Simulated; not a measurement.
K II, configuration [Ar].

Method: Dirac Kohn-Sham, PBEsol, spin-unpolarised, spherical densities, point nucleus; computed with a radial shooting solver on a logarithmic mesh with Libxc functionals.

Energy parts (eV):
part                      energy
total                 -16357.658
kinetic                16468.705
electron-nucleus      -38860.934
Hartree                 6917.269
exchange-correlation    -882.698

Orbitals (lengths in bohr, moments of r in powers of bohr; r(90%) holds 90 % of the orbital's charge):
| orbital | occ. | eigenvalue (eV) | r(90%) | <1/r> | <r> | small-component weight |
|---|---|---|---|---|---|---|
| 1s1/2 | 2 | -3522.887 | 0.145 | 18.70 | 0.08112 | 4.59e-03 |
| 2s1/2 | 2 | -358.9216 | 0.605 | 3.802 | 0.3880 | 7.54e-04 |
| 2p1/2 | 2 | -287.8848 | 0.578 | 3.724 | 0.3492 | 7.33e-04 |
| 2p3/2 | 4 | -284.9983 | 0.581 | 3.689 | 0.3516 | 7.27e-04 |
| 3s1/2 | 2 | -41.3345 | 1.91 | 1.101 | 1.268 | 1.36e-04 |
| 3p1/2 | 2 | -25.0072 | 2.21 | 0.9645 | 1.421 | 1.09e-04 |
| 3p3/2 | 4 | -24.7376 | 2.23 | 0.9575 | 1.429 | 1.08e-04 |

The highest occupied level is 3p3/2 at -24.738 eV. The density falls to 0.001 e/bohr^3 at r = 3.31 bohr. For comparison, the ionisation energy in NIST's Atomic Spectra Database is 31.625 eV (measured). In exact Kohn-Sham theory the highest level is minus the ionisation energy, but local and semilocal functionals leave it too shallow, through self-interaction and a potential that decays too fast; potentials with the right tail come closer. Summed over all electrons, <r^2> = 19.49 bohr^2, which gives a Langevin (diamagnetic) susceptibility term of -15.4 x 10^-6 cm^3/mol.

Cost: the calculation behind this took 0.11 s of wall time on one thread (processor not recorded).
